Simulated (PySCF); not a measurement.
C4H10Si2, SMILES C#C[SiH2][SiH2]CC. Heavy atoms are numbered as in [CH:1]#[C:2][SiH2:3][SiH2:4][CH2:5][CH3:6]. Hydrogens are named by the atom that carries them.

Geometry: B3LYP-D3(BJ)/def2-SVP. The structure was generated by enumeration, and PubChem lists no compound with its InChIKey, so it may never have been made. The values are those of a single conformer.

Computed with PBE/def2-TZVP (PySCF).

ESP charges are fitted to the potential on shells at 1.4 to 2.0 van der Waals radii. Atomic charges (e), one atom of each kind:

```tsv
atom	IAO	Mulliken	ESP fit	meta-Löwdin
C1 (CH)	-0.20	-0.16	-0.38	-0.17
C2	-0.31	-0.13	-0.03	-0.26
Si3 (SiH2)	0.43	0.10	0.12	0.33
Si4 (SiH2)	0.44	0.11	0.13	0.34
C5 (CH2)	-0.52	-0.28	-0.02	-0.41
C6 (CH3)	-0.42	-0.36	-0.34	-0.34
H on C1	0.20	0.17	0.29	0.17
H on Si3	-0.08	-0.01	-0.02	-0.06
H on Si4	-0.09	-0.02	-0.06	-0.07
H on C5	0.16	0.13	0.05	0.13
H on C6	0.15	0.12	0.09	0.12
```

Computed Mayer and Wiberg (Löwdin basis) orders of the bonds:
| bond | Mayer | Wiberg |
|---|---|---|
| C1–C2 | 2.60 | 2.99 |
| C2–Si3 | 1.08 | 1.21 |
| Si3–Si4 | 0.94 | 1.06 |
| Si4–C5 | 1.01 | 1.17 |
| C5–C6 | 1.00 | 1.32 |
